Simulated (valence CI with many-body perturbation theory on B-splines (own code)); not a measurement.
# E1 transitions of Lr⁷²⁺

Method: configuration interaction combined with many-body perturbation theory (CI+MBPT): three valence electrons over a frozen Dirac-Fock core [Ar] 3d10, radial functions for each j: 11 s, 11 p, 9 d, 7 f, 5 g, 2 h, 1 i, with the one-electron correlation potential Σ1, the two-electron term Σ2, the three-electron term Σ3, Breit, model QED; selected CI, second order for the rest (own B-spline code, finite nucleus).

No measured spectrum was set against this ion. As an estimate, large intervals hold to a few tenths of a per cent, small ones and those within an open d or f shell to about a per cent.

Lines 51 to 100 of 280 in falling wavelength, among levels below 15803 × 10³ cm⁻¹, chosen from the strongest by gf and those to the six lowest levels. Wavelengths and rates use the calculated energies. Electric multipoles are in the length gauge, E1 and E2 with the static RPA response of the core. Weak lines are less certain than strong ones. Lines between different terms over intervals too small for the method are left out, as are lines whose strength nearly cancels. Where a level lies close to another of its J and parity, the split of strength between their lines is uncertain. The highest levels of a list are the least certain.

Levels are named by their leading jj configuration (3d3/2^4 stands for four electrons in 3d with j = 3/2), which in mixed levels can hold well under half, so a name can repeat and another be missing. Letters in brackets count levels of one name in rising energy.

```csv
λ vac (Å),Upper,Lower,A (s⁻¹),log gf,Branch %
62.25,(4p1/2 4p3/2 4d5/2) J=5/2 [b],(4s 4p3/2 4d5/2) J=7/2 [a],6.41e+10,-0.65,0.6
62.13,(4p1/2 4p3/2^2) J=3/2,(4s 4p3/2^2) J=5/2,1.11e+11,-0.59,0.6
62.07,(4p1/2 4p3/2 4d5/2) J=7/2 [b],(4s 4p3/2 4d5/2) J=7/2 [a],3.94e+10,-0.74,0.5
62.04,(4p1/2^2 4p3/2) J=3/2,(4s 4p1/2 4p3/2) J=5/2,1.49e+11,-0.46,2.7
61.60,(4p1/2 4p3/2^2) J=5/2,(4s 4p3/2^2) J=5/2,6.99e+10,-0.62,0.6
60.97,(4p1/2 4p3/2 4d5/2) J=9/2,(4s 4p3/2 4d5/2) J=9/2,6.71e+10,-0.43,1.1
60.88,(4p1/2 4p3/2 4d3/2) J=5/2 [b],(4s 4p3/2 4d3/2) J=7/2,1.14e+11,-0.42,0.5
59.72,(4p1/2 4p3/2 4d3/2) J=3/2 [b],(4s 4p3/2 4d3/2) J=5/2 [a],4.95e+10,-0.98,0.2
59.30,(4p1/2^2 4d3/2) J=3/2,(4s 4p1/2 4d3/2) J=3/2 [a],4.49e+10,-1.02,12.9
57.89,(4p1/2^2 4p3/2) J=3/2,(4s 4p1/2 4p3/2) J=3/2 [a],3.91e+10,-1.10,0.7
54.96,(4s 4p1/2 4d3/2) J=3/2 [a],(4s 4p1/2 4p3/2) J=3/2 [b],4.71e+10,-1.07,8.1
51.77,(4s 4p1/2 4d3/2) J=5/2,(4s 4p1/2 4p3/2) J=3/2 [b],1.31e+10,-1.50,11.8
51.38,(4p1/2 4p3/2 4d3/2) J=5/2 [a],(4p1/2 4p3/2^2) J=5/2,6.62e+10,-0.80,0.9
50.89,(4s 4p1/2 4d3/2) J=3/2 [a],(4s 4p1/2 4p3/2) J=5/2,1.62e+10,-1.60,2.8
49.03,(4p1/2^2 4d3/2) J=3/2,(4p1/2^2 4p3/2) J=3/2,8.53e+10,-0.91,24.6
48.15,(4s 4p1/2 4d3/2) J=5/2,(4s 4p1/2 4p3/2) J=5/2,5.90e+10,-0.91,53.0
48.06,(4s 4p1/2 4d3/2) J=3/2 [a],(4s 4p1/2 4p3/2) J=3/2 [a],1.58e+10,-1.66,2.7
47.63,(4s 4p1/2 4d3/2) J=1/2,(4s 4p1/2 4p3/2) J=3/2 [b],5.31e+09,-2.44,0.0
46.85,(4s 4p1/2 4d3/2) J=3/2 [b],(4s 4p1/2 4p3/2) J=3/2 [b],1.22e+10,-1.79,0.1
45.61,(4s 4p1/2 4d3/2) J=5/2,(4s 4p1/2 4p3/2) J=3/2 [a],1.45e+09,-2.57,1.3
45.60,(4s^2 4d3/2) J=3/2,(4s^2 4p3/2) J=3/2,3.23e+10,-1.39,0.2
43.86,(4s 4p1/2 4d3/2) J=3/2 [b],(4s 4p1/2 4p3/2) J=5/2,7.79e+08,-3.05,0.0
42.37,(4s 4p1/2 4d3/2) J=1/2,(4s 4p1/2 4p3/2) J=3/2 [a],1.72e+10,-2.03,0.1
41.75,(4s 4p1/2 4d3/2) J=3/2 [b],(4s 4p1/2 4p3/2) J=3/2 [a],3.44e+10,-1.44,0.2
40.42,(4s 4p1/2 4f7/2) J=7/2 [b],(4s 4p1/2 4d5/2) J=5/2 [b],4.61e+11,-0.04,77.5
40.40,(4s 4p1/2 4f7/2) J=5/2,(4s 4p1/2 4d5/2) J=3/2,5.74e+11,-0.07,75.6
40.09,(4s 4p1/2 4f7/2) J=5/2,(4s 4p1/2 4d5/2) J=5/2 [b],9.52e+10,-0.86,12.5
39.93,(4s^2 4f7/2) J=7/2,(4s^2 4d5/2) J=5/2,5.92e+11,0.05,99.9
39.84,(4p1/2^2 4f7/2) J=7/2,(4p1/2^2 4d5/2) J=5/2,4.33e+11,-0.08,57.5
39.81,(4s 4p1/2 4f7/2) J=7/2 [a],(4s 4p1/2 4d5/2) J=5/2 [a],5.27e+11,0.00,96.7
39.72,(4s 4p1/2 4f7/2) J=9/2,(4s 4p1/2 4d5/2) J=7/2,4.37e+11,0.01,86.8
39.23,(4s 4p1/2 4f7/2) J=7/2 [b],(4s 4p1/2 4d5/2) J=7/2,7.23e+10,-0.87,12.2
35.16,(4s 4p1/2 4d5/2) J=5/2 [a],(4s 4p1/2 4p3/2) J=3/2 [b],1.57e+10,-1.76,1.1
34.65,(4s 4p3/2 4d5/2) J=3/2 [a],(4s 4p3/2^2) J=3/2,5.33e+11,-0.42,17.6
34.23,(4s 4p3/2 4d5/2) J=3/2 [a],(4s 4p3/2^2) J=1/2,1.68e+11,-0.93,5.5
33.47,(4p1/2 4p3/2 4d5/2) J=3/2 [a],(4p1/2 4p3/2^2) J=3/2,7.31e+11,-0.31,8.0
33.45,(4s 4p1/2 4d5/2) J=5/2 [a],(4s 4p1/2 4p3/2) J=5/2,4.40e+10,-1.35,3.0
33.44,(4p1/2 4p3/2 4d5/2) J=5/2 [a],(4p1/2 4p3/2^2) J=5/2,6.89e+11,-0.16,7.8
33.26,(4s 4p1/2 4d5/2) J=3/2,(4s 4p1/2 4p3/2) J=1/2,1.06e+12,-0.15,48.8
33.22,(4s 4p1/2 4d5/2) J=5/2 [b],(4s 4p1/2 4p3/2) J=3/2 [b],1.03e+12,0.01,75.3
33.01,(4s 4p1/2 4d5/2) J=3/2,(4s 4p1/2 4p3/2) J=3/2 [b],3.13e+11,-0.69,14.4
32.82,(4p1/2^2 4d5/2) J=5/2,(4p1/2^2 4p3/2) J=3/2,1.13e+12,0.04,79.1
32.79,(4p1/2 4p3/2 4d5/2) J=3/2 [b],(4p1/2 4p3/2^2) J=1/2,1.18e+12,-0.12,12.3
32.76,(4p1/2 4p3/2 4d5/2) J=1/2,(4p1/2 4p3/2^2) J=1/2,1.49e+12,-0.32,19.5
32.71,(4s 4p3/2 4d5/2) J=5/2 [a],(4s 4p3/2^2) J=5/2,1.05e+12,0.00,30.7
32.69,(4s 4p1/2 4f5/2) J=5/2 [b],(4s 4p1/2 4d3/2) J=3/2 [b],6.69e+11,-0.19,62.6
32.66,(4s 4p3/2 4d5/2) J=1/2,(4s 4p3/2^2) J=1/2,1.60e+12,-0.29,69.3
32.61,(4s 4p1/2 4f5/2) J=3/2,(4s 4p1/2 4d3/2) J=3/2 [b],2.12e+11,-0.87,14.4
32.51,(4s 4p3/2 4d5/2) J=3/2 [b],(4s 4p3/2^2) J=3/2,2.19e+11,-0.86,1.6
32.46,(4s 4p1/2 4d5/2) J=7/2,(4s 4p1/2 4p3/2) J=5/2,1.19e+12,0.18,96.0
```

Cost: the calculation behind this needed 1.9 min (wall time) on one thread of Arm Neoverse V1. The host was shared, so the time is rough.
